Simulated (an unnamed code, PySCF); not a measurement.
Species: dichloro(dimethyl)silane, C2H6Cl2Si (charge 0, singlet). 
Structure (B3LYP-D3(BJ)/def2-TZVP (unnamed code) minimum search):
SMILES: C[Si](C)(Cl)Cl
```xyz
11

C      1.3854    -1.5039    -0.2127
Si    -0.0233    -0.3285     0.0601
C     -1.5720    -1.1285     0.6940
Cl     0.5752     1.1190     1.4129
Cl    -0.4522     0.6172    -1.7303
H      1.1060    -2.2652    -0.9436
H      2.2631    -0.9743    -0.5841
H      1.6508    -1.9991     0.7234
H     -2.3596    -0.3877     0.8331
H     -1.9258    -1.8805    -0.0142
H     -1.3809    -1.6143     1.6529
```
Charge 0, spin multiplicity 1.

Wanted: atomisation energy (electronic, to ground-state atoms), in kcal/mol. Cores are frozen in the correlated levels unless marked. Open shells are spin-unrestricted. Spin-orbit coupling is left out. Non-relativistic. The coupled-cluster limit lacks core correlation, which all-electron functionals hold. CBS(X,Y): correlation extrapolated as X^-3; Hartree-Fock from the larger set. The bracket is a focal-point correction in the basis named.

```tsv
level	program	atomisation energy (kcal/mol)	minus last row	rough core time
HF/def2-TZVPD	PySCF	742.4	-230.0	-
B97M-V/def2-TZVPD	unnamed code	976.9	4.5	30 s
PBE0/def2-TZVP	unnamed code	967.0	-5.4	under 20 s
r2SCAN0-D4/def2-TZVPD	unnamed code + dftd4	966.6	-5.8	30 s
HSE06-D4/def2-TZVPD	unnamed code + dftd4	973.7	1.3	25 s
B2PLYP/def2-TZVPD	unnamed code	953.8	-18.6	30 s
MP2/6-31G	unnamed code	786.7	-185.7	-
SCS-MP2/STO-3G	unnamed code	1013.3	40.9	-
RI-MP2/CBS(aug-cc-pV(T+d)Z,aug-cc-pV(Q+d)Z)+[CCSD(T)-MP2]/aug-cc-pV(D+d)Z	unnamed code	971.8	-0.6	4 min
RI-MP2/CBS(cc-pV(T+d)Z,cc-pV(Q+d)Z)+[CCSD(T)-MP2]/cc-pV(T+d)Z	unnamed code	972.4	0.0	-
```

Core times are rough, on shared machines, summed over the molecules involved; a dash marks a level read off another run, or run on other hardware, by another program or under a memory cap.
